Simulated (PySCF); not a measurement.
Bonding in `FC[C@H]1CC[SiH2]O1`

Compound: C₄H₉FOSi.
Numbering: `[F:1][CH2:2][C@H:3]1[CH2:4][CH2:5][SiH2:6][O:7]1` (hydrogens: H8, H9 on C2; H10 on C3; H11, H12 on C4; H13, H14 on C5; H15, H16 on Si6)

Cartesian coordinates in Å at the GFN2-xTB level; atoms count from 1:
```xyz
16
C4H9FOSi angstrom
F      2.8330   -0.9544    0.1451
C      2.1179    0.2154    0.1136
C      0.7156   -0.0348   -0.4359
C     -0.1395   -0.9163    0.4812
C     -1.6023   -0.6405    0.1347
Si    -1.5343    1.2052   -0.3396
O      0.0847    1.2136   -0.5960
H      2.6621    0.9148   -0.5279
H      2.0756    0.6002    1.1373
H      0.8078   -0.5058   -1.4246
H      0.0503   -0.6209    1.5155
H      0.1359   -1.9647    0.3663
H     -1.9083   -1.2517   -0.7150
H     -2.2549   -0.8946    0.9656
H     -1.8263    2.1254    0.7532
H     -2.2249    1.5181   -1.5849
```

Bond orders from the PBE0/pcSseg-1 density (PySCF). Geometry: GFN2-xTB, one conformer, isolated molecule.

Question: How far do the computed orders between heavy atoms stray from the drawn ones?

Answer: The largest departure is 0.138, at O7–C3 (drawn single, 0.862). Drawn single, order below 0.88: O7–C3 (0.862).

Question: Set the Mayer orders of the bonds between heavy atoms beside their lengths.

Answer: 
| bond | drawn as | length (Å) | Mayer order |
| --- | --- | --- | --- |
| F1–C2 | single | 1.371 | 0.887 |
| C2–C3 | single | 1.527 | 1.028 |
| C3–C4 | single | 1.533 | 0.989 |
| C4–C5 | single | 1.528 | 1.024 |
| C5–Si6 | single | 1.907 | 0.913 |
| Si6–O7 | single | 1.639 | 0.968 |
| O7–C3 | single | 1.408 | 0.862 |

By pair of heavy elements: C–C: lowest C3–C4 (0.989, 1.533 Å), highest C2–C3 (1.028, 1.527 Å).

Question: And the bonds to hydrogen?

Answer: C–H: 0.93 to 0.95 (7 bonds); H–Si: 0.92 (2 bonds).

Question: Sum the orders of all bonds at each heavy atom with more than one neighbour and set the sums beside the valence in the SMILES.

Answer: C2 3.813 (drawn 4), C3 3.811 (drawn 4), C4 3.905 (drawn 4), C5 3.839 (drawn 4), Si6 3.717 (drawn 4), O7 1.830 (drawn 2). Orders between atoms that aren't bonded are not in these sums.

Mayer orders depend on the basis set.

Time and hardware: the PBE0/pcSseg-1 NMR shielding run behind this (16 atoms in its input) needed 36 s (wall time) on one thread of Arm Neoverse V1, with a peak memory of 0.7 GiB. The host was shared, so the time is rough.
